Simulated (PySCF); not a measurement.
A PySCF script (with the pyscf-properties extension) for the NMR shieldings of `C#CC/C(=C\Br)[SiH2]CF`, C$_{6}$H$_{8}$BrFSi, on a GFN2-xTB geometry:

```python
import basis_set_exchange as bse
import numpy as np
from pyscf import gto, dft
from pyscf.prop import nmr

atoms = """
C     3.118252   -1.058888    0.730106
C     2.385241   -0.374162    0.077854
C     1.493605    0.473810   -0.687102
C     0.170787    0.628440    0.013600
C    -0.355127    1.805187    0.321527
Br    0.436264    3.492760   -0.074664
Si   -0.701926   -0.982875    0.493093
C    -2.589192   -0.669512    0.647810
F    -2.844753    0.222724    1.671548
H     3.775414   -1.656585    1.287657
H     1.971658    1.445872   -0.839263
H     1.329510    0.013548   -1.667283
H    -1.297019    1.926265    0.829683
H    -0.205110   -1.474792    1.777587
H    -0.525554   -1.958456   -0.587862
H    -3.036171   -0.238370   -0.251666
H    -3.132878   -1.582936    0.896926
"""
names = dict.fromkeys(["C", "Br", "Si", "F", "H"], "pcSseg-1")
basis = {el: gto.basis.parse(bse.get_basis(n, elements=[el], fmt="nwchem")) for el, n in names.items()}
mol = gto.M(atom=atoms, basis=basis, charge=0, verbose=0)
mf = dft.RKS(mol, xc="PBE0")
mf.grids.level = 2
mf.grids.alignment = dft.numint.BLKSIZE   # the property module wants whole blocks of grid points
mf.conv_tol = 1e-9
mf.kernel()

calc = nmr.RKS(mf)   # GIAO
C = mf.mo_coeff
Co = C[:, mf.mo_occ > 0]
resp = mf.gen_response(singlet=True, hermi=2)
def vind(x):   # induced exchange potential for any number of trial vectors
    d = np.einsum("pi,xij,qj->xpq", C, 2 * x.reshape(-1, C.shape[1], Co.shape[1]), Co, optimize=True)
    return np.einsum("xpq,pi,qj->xij", resp(d - d.transpose(0, 2, 1)), C, Co, optimize=True).ravel()
mo1, _ = nmr.rhf.solve_mo1(calc, with_cphf=vind)
sigma = calc.kernel(mo1)
for i, s in enumerate(sigma):   # ppm
    print("%2d %-2s %9.2f" % (i, mol.atom_pure_symbol(i), np.trace(s) / 3))
```

Q: What are the results?

A: 
```
 0 C     108.22
 1 C     102.19
 2 C     159.55
 3 C      43.48
 4 C      47.34
 5 Br   2083.24
 6 Si    401.08
 7 C     107.89
 8 F     475.67
 9 H      30.13
10 H      27.47
11 H      28.70
12 H      24.85
13 H      26.75
14 H      27.48
15 H      26.58
16 H      26.61
```

These numbers come from an equivalent density-fitted implementation of the same equations, which agrees with the script to about 0.01 ppm for H and up to a few tenths of a ppm for heavy atoms, so last digits may differ.

Relativistic effects, spin–orbit coupling among them, are left out; they matter for Br and for the light atoms bonded to it.

Size and cost of the density-fitted run: 224 basis functions, 93 s wall time on 1 thread of an Arm Neoverse N1, shared host; peak memory 1 GiB.
